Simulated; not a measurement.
Values are calculated unless marked as measured or tabulated.
Species: Sg V. Configuration: [Rn] 5f14 6d2.

Code: a radial shooting solver on a logarithmic mesh with Libxc functionals. Model: Dirac Kohn-Sham, PBE, spin-unpolarised, spherical densities, point nucleus; open shells fill j = l - 1/2 first.

Energy parts (hartree):
total: -40825.1616
kinetic: 55849.3758
electron-nucleus: -110706.5080
Hartree: 14661.1278
exchange-correlation: -629.1572

Orbitals (lengths in bohr, moments of r in powers of bohr; r(90%) holds 90 % of the orbital's charge):
orbital  occ.  eigenvalue (hartree)  r(90%)   <1/r>  small-component weight
1s1/2       2             -6099.691  0.0204   165.8                1.81e-01
2s1/2       2             -1208.172  0.0715   43.44                4.39e-02
2p1/2       2             -1168.690  0.0610   43.14                4.41e-02
2p3/2       4             -874.8245  0.0775   26.91                3.45e-02
3s1/2       2             -319.2942   0.174   15.37                1.53e-02
3p1/2       2             -301.6660   0.167   15.21                1.53e-02
3p3/2       4             -231.4787   0.197   10.88                1.25e-02
3d3/2       4             -205.8225   0.175   10.78                1.24e-02
3d5/2       6             -193.0810   0.183   10.07                1.17e-02
4s1/2       2             -89.12761   0.361   6.554                5.86e-03
4p1/2       2             -80.93355   0.361   6.416                5.75e-03
4p3/2       4             -61.38840   0.418   4.943                4.66e-03
4d3/2       4             -49.12602   0.417   4.773                4.44e-03
4d5/2       6             -45.80892   0.432   4.521                4.20e-03
4f5/2       6             -29.66531   0.418   4.297                3.85e-03
4f7/2       8             -28.71355   0.426   4.203                3.76e-03
5s1/2       2             -22.72328   0.712   2.998                2.13e-03
5p1/2       2             -19.24452   0.735   2.875                2.01e-03
5p3/2       4             -13.91854   0.854   2.304                1.58e-03
5d3/2       4              -8.99515   0.936   2.091                1.35e-03
5d5/2       6              -8.22466   0.976   1.986                1.26e-03
6s1/2       2              -4.80005    1.52   1.277                5.61e-04
6p1/2       2              -3.67778    1.68   1.155                4.70e-04
6p3/2       4              -2.72944    2.02  0.9185                3.24e-04
5f5/2       6              -2.62377    1.31   1.545                8.04e-04
5f7/2       8              -2.48720    1.35   1.502                7.68e-04
6d3/2       2              -1.50840    2.71  0.6876                1.82e-04
6d5/2       0              -1.43107    2.84  0.6520                1.65e-04

The highest occupied level is 6d3/2 at -41.046 eV. Summed over all electrons, <r^2> = 45.58 bohr^2, which gives a Langevin (diamagnetic) susceptibility term of -36.1 x 10^-6 cm^3/mol. The density falls to 0.001 e/bohr^3 at r = 3.34 bohr. For comparison, the ionisation energy in NIST's Atomic Spectra Database is 47.2 eV (semi-empirical). In exact Kohn-Sham theory the highest level is minus the ionisation energy, but local and semilocal functionals leave it too shallow, through self-interaction and a potential that decays too fast; potentials with the right tail come closer.

Beside tabulated values, note that spin-unpolarised runs miss the spin-polarisation part of the exchange energy of open shells.

Time and hardware: the calculation behind this took 0.25 s on one thread (processor not recorded).
